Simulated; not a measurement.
InO (SMILES [O]=[In]), doublet, geometry from GFN2-xTB (such geometries of metal compounds can be far from the true shape) (core potentials on In).

Here is a job for the program.
Input:
```yaml
crystal:
  periodic: [false, false, false]
  atoms:
    - {symbol: In, position_ang: [-0.00000000, -0.00000000, -0.25925626]}
    - {symbol: O, position_ang: [0.00000000, 0.00000000, 1.58794457]}
basis:
  gaussian:
    orbitals: def2-SVP
hamiltonian:
  xc: hf
correlation: {active_space: {window: {electrons: 5, orbitals: 7}}}
magnetization: {spin_polarized: false, initial_magnetization: 1}
```

Q: Predict the total energy from CASSCF(5,7)/def2-SVP.

A: -264.0287 Eh

Q: What is the computed number of basis functions (CASSCF(5,7)/def2-SVP)?

A: 40

Q: Roughly what does it cost on one core?

A: very roughly 40 core-seconds.
